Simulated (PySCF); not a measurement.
Compound: NbCpOCl2, C5H5Cl2NbO (singlet state).
Bonds: Nb1–C2, Nb1–C3, Nb1–C4, Nb1–C5, Nb1–C6, Nb1–O12, Nb1–Cl13, Nb1–Cl14, C2–C3, C2–C6, C3–C4, C4–C5, C5–C6. Hydrogens: H7 on C2; H8 on C3; H9 on C4; H10 on C5; H11 on C6.

Definitions: NICS(0) = −σiso at the ring centroid; NICS(1) = −σiso and NICS(1)zz = −σzz at ±1 Å along the ring normal z. Level: GIAO KT2/pcSseg-1 (def2-TZVP on Nb) (PySCF, non-relativistic apart from core potentials, gas phase) on the PBE0-D3(BJ)/def2-SVP geometry, one conformer. Atoms past krypton carry core potentials. Spin–orbit coupling is left out although an atom past zinc is present.

Ring bond lengths (Å): C2–C3 1.411, C3–C4 1.424, C4–C5 1.415, C5–C6 1.421, C6–C2 1.416.

Task: What do the NICS probes read (ppm)?

Result: 
```tsv
ring	type	NICS(0)	NICS(1), two faces	NICS(1)zz, two faces	rms pucker (Å)	centre to ring atoms, mean (Å)
C2–C3–C4–C5–C6	5-membered carbocycle	-15.8	-24.5 / -9.5	-5.3 / -24.7	0.01	1.21
```

Task: What do they say, and how far can they be read as aromaticity?

Result: 
- C2–C3–C4–C5–C6: mean NICS(1)zz -15.0 ppm, shielded. C2, C3, C4, C5, C6 have four or more neighbours, and the NICS criterion for π rings isn't applied. The two faces differ by 19.4 ppm, so no symmetry operation interchanges them.

Task: What is the mean of the two in-plane components of NICS at the first NICS(1) probe listed for ring C2–C3–C4–C5–C6, 1 Å off the ring?

Result: The isotropic value is a third of the trace: (3 × -24.5 − (-5.3))/2 = -34.1 ppm.

Task: Give the inner angles of the rings.

Result: 
- C2–C3–C4–C5–C6: C2 107.9°, C3 108.2°, C4 107.9°, C5 107.8°, C6 108.3°; sum 540.0° against 540° for a flat convex ring.

Task: How do the values depend on the level or the medium?

Result: 
```tsv
level	NICS(0), C2–C3–C4–C5–C6	mean NICS(1)zz, C2–C3–C4–C5–C6
KT2/pcSseg-1 (def2-TZVP on Nb), gas	-15.8	-15.0
PBE0/pcSseg-1 (def2-TZVP on Nb), gas	-16.3	-15.7
```

The geometry is the same throughout.

Wall time of the runs with 14 atoms in the input: PBE0/pcSseg-1 Nb:def2-TZVP NMR shielding, 89 s; KT2/pcSseg-1 Nb:def2-TZVP NMR shielding, 2.3 min. They ran on one thread of Arm Neoverse N1. This isn't a like-for-like benchmark. The hosts were shared with other jobs, which can slow a run.
